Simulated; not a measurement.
Reactions of CH$_{3}$F$_{3}$Sn (`[CH3][Sn]([F])([F])[F]`).

Computed with an electronic-structure code on PBE0-D4/def2-TZVP structures; ΔE is electronic, products minus reactants. CCSD(T)/CBS adds triple-zeta CCSD(T) − MP2 to the extrapolated MP2 energy (def2 sets, frozen cores). This one scheme is used for every species. Functionals use def2-TZVPP. B3LYP here is the variant with VWN-RPA as its local correlation; programs differ in this. Elements past krypton have def2 core potentials. For Br, I, Sn outer-core shells are correlated without core-valence functions, which leaves a few kJ/mol of doubt a bond. Scalar relativity is left out up to krypton. Each species was taken in one conformer, which may not be the lowest.

```json
{"reaction": "`[CH3][Sn]([F])([F])[F]` → F₂ + `[CH3][Sn][F]`", "B2PLYP (kJ/mol)": "672", "PBE0-D4 (kJ/mol)": "669", "B3LYP-D4 (kJ/mol)": "653", "CCSD/CBS(def2) (kJ/mol)": "702", "CCSD(T)/CBS(def2) (kJ/mol)": "697"}
{"reaction": "`[CH3][Sn]([F])([F])[F]` + CH₃OH → `C[O][Sn]([F])([F])[F]` + CH₄", "B2PLYP (kJ/mol)": "-6", "PBE0-D4 (kJ/mol)": "2", "B3LYP-D4 (kJ/mol)": "-6", "CCSD/CBS(def2) (kJ/mol)": "-2", "CCSD(T)/CBS(def2) (kJ/mol)": "-4"}
{"reaction": "`[CH3][Sn]([F])([F])[F]` + `C#C[SiH2]CO` → `[OH][Sn]([F])([F])[F]` + `C#C[SiH2]CC`", "B2PLYP (kJ/mol)": "-60", "PBE0-D4 (kJ/mol)": "-54", "B3LYP-D4 (kJ/mol)": "-54", "CCSD/CBS(def2) (kJ/mol)": "-62", "CCSD(T)/CBS(def2) (kJ/mol)": "-63"}
{"reaction": "`[CH3][Sn]([F])([F])[F]` + `Clc1ccsc1` → `[CH3][Sn]([F])([F])[Cl]` + `Fc1ccsc1`", "B2PLYP (kJ/mol)": "-10", "PBE0-D4 (kJ/mol)": "-18", "B3LYP-D4 (kJ/mol)": "-14", "CCSD/CBS(def2) (kJ/mol)": "-10", "CCSD(T)/CBS(def2) (kJ/mol)": "-7"}
{"reaction": "`[CH3][Sn]([F])([F])[F]` + HBr → `[CH3][Sn]([F])([F])[Br]` + H–F", "B2PLYP (kJ/mol)": "-43", "PBE0-D4 (kJ/mol)": "-53", "B3LYP-D4 (kJ/mol)": "-46", "CCSD/CBS(def2) (kJ/mol)": "-52", "CCSD(T)/CBS(def2) (kJ/mol)": "-52"}
{"reaction": "`[CH3][Sn]([F])([F])[F]` + HI → `[CH3][Sn]([F])([F])[I]` + H–F", "B2PLYP (kJ/mol)": "-49", "PBE0-D4 (kJ/mol)": "-62", "B3LYP-D4 (kJ/mol)": "-54", "CCSD/CBS(def2) (kJ/mol)": "-61", "CCSD(T)/CBS(def2) (kJ/mol)": "-62"}
{"reaction": "`[CH3][Sn]([F])([F])[F]` → `[F][Sn][F]` + `CF`", "B2PLYP (kJ/mol)": "76", "PBE0-D4 (kJ/mol)": "90", "B3LYP-D4 (kJ/mol)": "67", "CCSD/CBS(def2) (kJ/mol)": "98", "CCSD(T)/CBS(def2) (kJ/mol)": "103"}
{"reaction": "`[CH3][Sn]([F])([F])[F]` + H₂S → `[F][Sn]([F])([F])[SH]` + CH₄", "B2PLYP (kJ/mol)": "-54", "PBE0-D4 (kJ/mol)": "-55", "B3LYP-D4 (kJ/mol)": "-56", "CCSD/CBS(def2) (kJ/mol)": "-50", "CCSD(T)/CBS(def2) (kJ/mol)": "-51"}
{"reaction": "`[CH3][Sn]([F])([F])[F]` + `C#N` → `[CH3][Sn]([F])([F])[C]#N` + H–F", "B2PLYP (kJ/mol)": "50", "PBE0-D4 (kJ/mol)": "42", "B3LYP-D4 (kJ/mol)": "51", "CCSD/CBS(def2) (kJ/mol)": "43", "CCSD(T)/CBS(def2) (kJ/mol)": "42"}
{"reaction": "`[CH3][Sn]([F])([F])[F]` + `C=C` → `C=[CH][Sn]([F])([F])[F]` + CH₄", "B2PLYP (kJ/mol)": "4", "PBE0-D4 (kJ/mol)": "3", "B3LYP-D4 (kJ/mol)": "2", "CCSD/CBS(def2) (kJ/mol)": "5", "CCSD(T)/CBS(def2) (kJ/mol)": "4"}
```

Largest T1 diagnostic: 0.017, for `[F][Sn][F]`.

Wall times of runs on species here (2 to 13 atoms): PBE0-D4/def2-TZVPP single point (25 runs), 0.15 to 11 s each on 2 to 4 threads; B3LYP-D4/def2-TZVPP single point (25 runs), 0.25 to 14 s each on 2 to 4 threads; CCSD(T)/def2-TZVPP single point (25 runs), 0.25 s to 6.7 min each on 2 to 4 threads, plus one NVIDIA H100 GPU for 3 of the runs; PBE0-D4/def2-TZVP relaxation (25 runs), 0.6 to 41 s each on 2 to 4 threads, plus one NVIDIA H100 GPU for 3 of the runs; PBE0-D4/def2-TZVP vibrational analysis (23 runs), 1.2 s to 2.9 min each on 2 to 4 threads, plus one NVIDIA H100 GPU for 2 of the runs. They ran on various AMD EPYC, Arm Neoverse and Intel Xeon processors (where recorded). Some hosts and some GPUs were shared with other jobs. The program was a development build.
